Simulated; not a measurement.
Reaction: BBr2F (SMILES FB(Br)Br) → BBrF (SMILES F[B]Br, doublet) + Br (doublet) (the B-Br bond breaks)
Each species at its own B3LYP-D3(BJ)/def2-TZVP minimum.

Total energies in hartree. UHF or UKS for unpaired electrons; spin-orbit terms are left out. Correlated methods leave the cores frozen (noble-gas shells, and filled d and f shells in the p block). No relativity. Spin-orbit terms, left out, reach several kcal/mol for Br and I, and more for heavier atoms.

| species | HF/cc-pVTZ | CCSD(T)/cc-pVTZ | HF/cc-pVQZ | CCSD(T)/cc-pVQZ | CCSD(T)/cc-pVDZ | CCSDT(Q)/cc-pVDZ |
|---|---|---|---|---|---|---|
| 1: BBr2F (dibromo(fluoro)borane, SMILES FB(Br)Br) | -5269.22890 | -5269.94505 | -5269.24440 | -5270.02621 | -5269.56174 | -5269.56347 |
| 2: BBrF (SMILES F[B]Br, doublet) | -2696.66497 | -2697.18011 | -2696.67793 | -2697.23910 | -2696.92740 | -2696.92897 |
| 3: Br (doublet) | -2572.44509 | -2572.60263 | -2572.44802 | -2572.62195 | -2572.47590 | -2572.47619 |

### Question
Work out the bond dissociation energy (enthalpy at 298 K, B3LYP-D3(BJ) rigid-rotor harmonic-oscillator terms) in kcal/mol: take Hartree-Fock from cc-pVQZ, extrapolate the CCSD(T) correlation energy as X^-3 (X = 3, 4), and add CCSDT(Q) - CCSD(T) in cc-pVDZ. The further terms named in the bracket sum to -0.00151 hartree. 1 hartree = 627.51 kcal/mol.

### Answer

Species 1: correlation (64·(-0.78181) - 27·(-0.71615))/37 = -0.82972; step -0.00173; E1 = -5269.24440 + (-0.82972) + (-0.00173) = -5270.07585
Species 2: correlation (64·(-0.56117) - 27·(-0.51514))/37 = -0.59476; step -0.00157; E2 = -2696.67793 + (-0.59476) + (-0.00157) = -2697.27426
Species 3: correlation (64·(-0.17393) - 27·(-0.15754))/37 = -0.18589; step -0.00029; E3 = -2572.44802 + (-0.18589) + (-0.00029) = -2572.63420
-1·E1 +1·E2 +1·E3 -0.00151 = 0.16588 hartree = 104.1 kcal/mol.
